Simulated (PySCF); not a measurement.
Structure problem from calculated spectra and properties.

Formula: C5H6F4OS.

| Item | Value |
| --- | --- |
| Triplet | lowest triplet excitation (Tamm–Dancoff): 2.81 eV [TDA CAM-B3LYP/def2-SVPD] |
| UV, strongest line | among the 10 lowest singlet transitions: S2 at 5.62 eV (221 nm, f = 0.213) [TDDFT CAM-B3LYP/def2-SVPD] |
| Rotational structure | rotational constants A, B, C: 1.335, 0.628, 0.506 GHz [PBE0-D3(BJ)/def2-SVP] |
| 1H NMR | chemical shifts (computed TMS as zero) by class: 6.96 (1 H), 3.74 (1 H), 3.39 (1 H), 1.54 (3 H) ppm [GIAO B97-2/pcSseg-2] |
| UV, first state | lowest singlet excitation: 3.21 eV (386 nm, f = 0.000) [TDDFT CAM-B3LYP/def2-SVPD] |
| Polarisability | 89.0 au [CAM-B3LYP/def2-SVPD] |
| Dipole | 3.46 D [CAM-B3LYP/def2-SVPD] |
| 13C NMR | chemical shifts (computed TMS as zero) by class: 220.5 (1 C), 131.6 (1 C), 107.3 (1 C), 54.5 (1 C), 20.9 (1 C) ppm [GIAO B97-2/pcSseg-2] |

Gas-phase values; electronic properties from PySCF, density fitting. Levels stand in brackets. NMR shifts are as computed; neighbouring signals can stand in another order in a measured spectrum. The structure is a single PBE0-D3(BJ)/def2-SVP conformer in the gas phase; no vibrational or solvent corrections. NMR values are class means; diastereotopic atoms form classes of their own.

Question: What is the compound? Reason from the data.

Answer: Numbering: `[CH3:1][C@@H:2]([F:3])[O:4][C:5](=[S:6])[CH2:7][C:8]([F:9])([F:10])[F:11]`. Its formula, C5H6F4OS, gives 1 degree of unsaturation: 0 rings and 1 π bond in the structure found. 5 carbons fall into 5 classes; from least to most shielded: thiocarbonyl carbon [C5] (220.5 ppm), CF3 carbon [C8] (131.6 ppm), sp3 C–F carbon [C2] (107.3 ppm), chain CH2 carbon [C7] (54.5 ppm), methyl carbon [C1] (20.9 ppm). Hydrogen classes from least to most shielded: 1 H on an sp3 C–F carbon, C2 (6.96 ppm), 1 H on a chain CH2 carbon, C7 (3.74 ppm), 1 H on a chain CH2 carbon, C7 (3.39 ppm), 3 H on a methyl carbon, C1 (1.54 ppm, a mean of values up to 0.6 ppm apart in this geometry). S1 is mainly HOMO→LUMO (weight 0.99); the largest Löwdin shares of the orbital it empties are 0.74 on the thiocarbonyl sulfur, 0.11 on the thiocarbonyl carbon and 0.04 on the chain CH2 carbon, of the orbital it fills 0.38 on the thiocarbonyl sulfur, 0.37 on the thiocarbonyl carbon, 0.12 on the oxygen bonded to 2 C and 0.05 on the chain CH2 carbon. The optimised geometry has point group C1 and is an asymmetric top. Structure: `FC(F)(CC(=S)O[C@@H](C)F)F`. The assignments are read from this structure; whether some other isomer fits the data as well wasn't checked. The mirror image fits equally.

The values belong to the conformer `[CH3:1][C@@H:2]([F:3])[O:4][C:5](=[S:6])[CH2:7][C:8]([F:9])([F:10])[F:11]`: C1–C2–O4–C5 163°, C2–O4–C5–S6 -3°, O4–C5–C7–C8 -59°, C5–C7–C8–F9 -54°.

Wall-clock times with 17 atoms in the input: TDDFT CAM-B3LYP/def2-SVPD, 64 s; PBE0-D3(BJ)/def2-SVP geometry optimisation, 77 s; B97-2/pcSseg-2 NMR shielding, 96 s. They ran on 2 threads of Intel Xeon Platinum 8488C. This isn't a like-for-like benchmark. The hosts were shared with other jobs, which can slow a run.
